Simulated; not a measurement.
Reactions of `C=C[S][GeH3]`.

Isolated molecules relaxed with PBE0-D4/def2-TZVP; ΔE leaves out vibrations. CBS: MP2 limit from def2 TZ/QZ plus the TZ coupled-cluster correction, frozen cores. This one scheme is used for every species. Double bonds are as drawn, so ΔE can hold a change between cis and trans. DFT in def2-TZVPP. For Ge, Se outer-core shells are correlated without core-valence functions, which leaves a few kJ/mol of doubt a bond. Scalar relativity is left out up to krypton. Each species was taken in one conformer, which may not be the lowest.

```
                                                      reaction  ωB97X-V (kJ/mol)  PBE-D4 (kJ/mol)
                            `C=C[S][GeH3]` → `S/C=[CH]\[GeH3]`                56               55
    `C=C[S][GeH3]` + `[SH][GeH3]` → `[GeH3][S][GeH3]` + `C=CS`                -6               -6
                           `C=C[S][GeH3]` + H₂ → GeH₄ + `C=CS`                19               26
`C=C[S][GeH3]` + `N[SiH](F)F` → `F[SiH](F)[NH][GeH3]` + `C=CS`                32               41
 `C=C[S][GeH3]` + `O[SiH](F)F` → `F[SiH](F)[O][GeH3]` + `C=CS`                 0               13
  `C=C[S][GeH3]` + `N=C[SeH]` → `C=C/N=C\[SeH]` + `[SH][GeH3]`               -12              -16
```

Task: Give the CCSD(T)/CBS values in the same order. (Best estimate.)

Result: the program gave: 54, -7, 25, 34, 5, -12 kJ/mol.

Largest T1 diagnostic: 0.013, for `C=C/N=C\[SeH]`.

Wall-clock times of runs on species here (2 to 10 atoms): PBE-D4/def2-TZVPP single point (13 runs), 0.1 to 4.1 s each; wB97X-V/def2-TZVPP single point (13 runs), 0.15 to 14 s each; PBE0-D4/def2-TZVP relaxation (13 runs), 0.15 to 95 s each; PBE0-D4/def2-TZVP vibrational analysis (11 runs), 0.15 s to 3.6 min each. They ran on 2 to 4 threads of various AMD EPYC, Arm Neoverse and Intel Xeon processors (where recorded). Some hosts were shared, and the program was a development build.
